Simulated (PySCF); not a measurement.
Compound: C2H10N2OSi2.
SMILES: `C[SiH2]NC(=O)[SiH2]N`

Computed, not measured: TDDFT wB97X-D/def2-SVPD, vertical, gas phase, core orbitals frozen in the response in PySCF. One conformer (not necessarily the lowest) at the GFN2-xTB geometry, without solvent, vibrations or thermal averaging. Torsions of this conformer, `[CH3:1][SiH2:2][NH:3][C:4](=[O:5])[SiH2:6][NH2:7]`: C1–Si2–N3–C4 68°, Si2–N3–C4–O5 -1°, N3–C4–Si6–N7 -165°, H–N7–Si6–C4 -20°, H–N7–Si6–C4 -167°.

Problem. List the vertical singlet excitations with oscillator strengths and describe the spectrum.

Solution. 

| state | E (eV) | λ (nm) | f | \|μ\| (D) | main configurations (H = HOMO, L = LUMO) |
| --- | --- | --- | --- | --- | --- |
| S1 | 4.91 | 252.7 | 0.0018 | 0.31 | H→L (88%) |
| S2 | 6.36 | 195.0 | 0.021 | 0.93 | H-1→L (61%), H-1→L+1 (19%) |
| S3 | 6.59 | 188.3 | 0.043 | 1.32 | H-1→L+1 (49%), H-2→L (18%), H-1→L (17%) |
| S4 | 6.67 | 185.8 | 0.080 | 1.78 | H-2→L (46%), H→L+1 (28%), H-1→L (14%) |
| S5 | 7.11 | 174.3 | 0.012 | 0.66 | H→L+1 (32%), H→L+2 (20%), H-2→L (20%) |
| S6 | 7.25 | 170.9 | 0.019 | 0.84 | H→L+2 (34%), H→L+1 (19%), H-1→L+2 (12%) |
| S7 | 7.29 | 170.1 | 0.012 | 0.66 | H-1→L+2 (26%), H→L+2 (24%), H-2→L+1 (18%) |
| S8 | 7.43 | 166.8 | 0.015 | 0.73 | H-2→L+1 (38%), H-1→L+5 (24%), H-2→L+2 (14%) |

Triplets (Tamm–Dancoff): T1 4.35 eV, H→L (87%); T2 5.09 eV, H-2→L (69%), H-1→L (12%); T3 6.16 eV, H-1→L+1 (43%), H-1→L (27%).

The lowest singlet lies at 4.91 eV (253 nm, ultraviolet) and is very weak; its leading configuration is HOMO→LUMO (88%). The strongest level in the table is S4 at 6.67 eV (186 nm, f = 0.080). S1 has the pattern of n→π* at C=O. The listed states span 2.53 eV, and the widest gap between neighbours is 1.45 eV (S1 to S2). Of the 8 states listed, 7 reach f = 0.01 and none stays under 0.0005. Orbital energies (eV): HOMO-3 -11.22, HOMO-2 -9.85, HOMO-1 -9.38, HOMO -9.16, LUMO 1.35, LUMO+1 1.86, LUMO+2 2.02. The window holds the lowest 8 singlets.

The TDDFT wB97X-D/def2-SVPD run behind this (17 atoms in its input) took 1.8 min of wall time on one thread of Intel Xeon at 2.5 GHz, with a peak memory of 1 GiB. The host was shared with other jobs, which can slow a run.
